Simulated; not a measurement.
The numbers below are computed, except where a source is named.
Minus the highest occupied eigenvalue as an estimate of the ionisation energy, Pu20+ to Pu39+. The LB94 potential has the -1/r tail that LDA and GGA lack but no energy functional. Code: a radial shooting solver on a logarithmic mesh with Libxc functionals. Model: scalar-relativistic Kohn-Sham, LB94 model potential, spin-polarised, spherical densities, finite nucleus; open shells are filled with parallel spins first (spin-orbit coupling, left out, can overturn this in heavy ions); Fermi nuclear charge, rms radius 5.8948 fm.

species,configuration,HOMO,-e(HOMO) (eV),<r> (bohr),"IE, NIST (eV)",kind
Pu20+,[Xe] 4f14 5d6,5d down,510.48,0.763,503,theory
Pu21+,[Xe] 4f14 5d5,5d up,542.81,0.758,532,theory
Pu22+,[Xe] 4f14 5d4,5d up,573.05,0.750,575,theory
Pu23+,[Xe] 4f14 5d3,5d up,603.73,0.742,605,theory
Pu24+,[Xe] 4f14 5d2,5d up,634.88,0.735,637,theory
Pu25+,[Xe] 4f14 5d1,5d up,666.53,0.727,668,theory
Pu26+,[Xe] 4f14,5p,833.98,0.662,820,theory
Pu27+,[Kr] 4d10 4f14 5s2 5p5,5p down,869.01,0.657,850,theory
Pu28+,[Kr] 4d10 4f14 5s2 5p4,5p down,904.60,0.651,890,theory
Pu29+,[Kr] 4d10 4f14 5s2 5p3,5p up,941.86,0.648,930,theory
Pu30+,[Kr] 4d10 4f14 5s2 5p2,5p up,977.91,0.643,1030,theory
Pu31+,[Kr] 4d10 4f14 5s2 5p1,5p up,1014.5,0.638,1070,theory
Pu32+,[Kr] 4d10 4f14 5s2,5s,1189.5,0.585,1180,theory
Pu33+,[Kr] 4d10 4f14 5s1,5s up,1230.2,0.582,1220,theory
Pu34+,[Kr] 4d10 4f14,4f,1436.2,0.326,1340,theory
Pu35+,[Kr] 4d10 4f13,4f down,1501.9,0.322,1420,theory
Pu36+,[Kr] 4d10 4f12,4f down,1568.7,0.319,1500,theory
Pu37+,[Kr] 4d10 4f11,4f down,1636.5,0.316,1580,theory
Pu38+,[Kr] 4d10 4f10,4f down,1705.3,0.313,1660,theory
Pu39+,[Kr] 4d10 4f9,4f down,1775.0,0.310,1740,theory

Reference values: NIST Atomic Spectra Database (exp. = measured, semi-emp. = semi-empirical, theory = theoretical value adopted there). Open shells are spherical and high-spin; term and fine-structure splittings are not resolved. Spin-orbit splitting is averaged out at the scalar-relativistic level.

Timing: 20 timed runs behind this took 0.43 to 0.58 s of wall time each (median 0.52 s), on one thread (processor not recorded).
